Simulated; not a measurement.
The gradient vanishes at this geometry of [AlH3]+ (point group C2v).

```xyz
4

Al    -0.0434     0.3131    -0.0525
H      0.5299    -0.8869     0.9812
H     -0.2524     1.8326    -0.3036
H     -0.2341    -1.2588    -0.6251
```
Charge +1, spin multiplicity 2.

Problem. Is this stationary point a minimum or a saddle point for frozen-core full CI/cc-pVDZ, unrestricted? Give the evidence from the Hessian.

Solution. Minimum. Vibrational wavenumbers (cm⁻¹): 311, 501, 656, 1171, 1608, 2058. Another start of this set ends 0.23 kcal/mol lower at this level (one Al–H bond stretched to a long AlH2···H contact; that end against this one: Al–H 1.56/2.11 against 1.55/1.68 Å; sorted bond angles differing by up to 52°, perhaps another electronic state; C2v). Full CI is exact only within this basis and frozen core, and gives the lowest state of the symmetry of its starting determinant.
